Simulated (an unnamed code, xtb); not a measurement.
C2HLiSn: 3 structures ranked

3 gas-phase structures of C2HLiSn, found in a search over its isomers (lower ones may exist). Each was relaxed with GFN2-xTB:

A. a singlet given by its coordinates
B. `[Li][C]#[C][SnH]`, a singlet
C. a singlet given by its coordinates

C (Å):

```xyz
5

C    -1.4528    1.2616   -0.4394
C    -0.3497    0.7804   -0.9022
Li   -2.1859    2.8908    0.3323
Sn    0.5185    2.7256   -0.4421
H    -0.0012   -0.1411   -1.3211
```

Close contacts (Å): C1–C2 1.29, C1–Li3 1.95, C2–Sn4 2.18, Li3–Sn4 2.82, C2–H5 1.07.

A (Å):

```json
{"atom": "C", "x (Å)": "-0.5628", "y (Å)": "1.5243", "z (Å)": "-0.9874"}
{"atom": "C", "x (Å)": "-0.0068", "y (Å)": "0.6032", "z (Å)": "-0.4219"}
{"atom": "Li", "x (Å)": "-1.8046", "y (Å)": "2.5578", "z (Å)": "0.6459"}
{"atom": "Sn", "x (Å)": "-1.5953", "y (Å)": "3.1541", "z (Å)": "-1.9325"}
{"atom": "H", "x (Å)": "0.5706", "y (Å)": "-0.2100", "z (Å)": "-0.0716"}
```

Close contacts (Å): C1–C2 1.22, C1–Li3 2.30, C1–Sn4 2.15, Li3–Sn4 2.65, C2–H5 1.06.

**Question.** Estimate their order in r2SCAN-D4/def2-SVP//GFN2-xTB energy at these geometries, lowest first.

**Answer.** Calculated order at r2SCAN-D4/def2-SVP//GFN2-xTB: C (0.000), A (0.477), B (0.656) eV.

Energies above the lowest of each column, in eV:

| structure | GFN2-xTB | HF/STO-3G | r2SCAN-D4/def2-SVP//GFN2-xTB |
| --- | --- | --- | --- |
| C | 0.691 | 0.000 | 0.000 |
| A | 0.496 | 0.144 | 0.477 |
| B | 0.000 | 1.278 | 0.656 |

r2SCAN-D4/def2-SVP//GFN2-xTB puts C lowest; GFN2-xTB picks B. Some further structures that were screened fall inside this span and aren't listed. No reliable frequencies are at hand for these structures. Atoms past krypton carry core potentials in the def2 sets, without spin–orbit terms.

Programs: unnamed code, xtb 6.7.1.

Wall times with 5 atoms in the input: unnamed code (10 runs), 1.7 s to 1.8 min each. They ran on one thread of Intel Xeon at 2.5 GHz (Skylake/Cascade Lake). Each time covers all that its run computed. The hosts were shared, so the times are rough. The unnamed code was a development build.
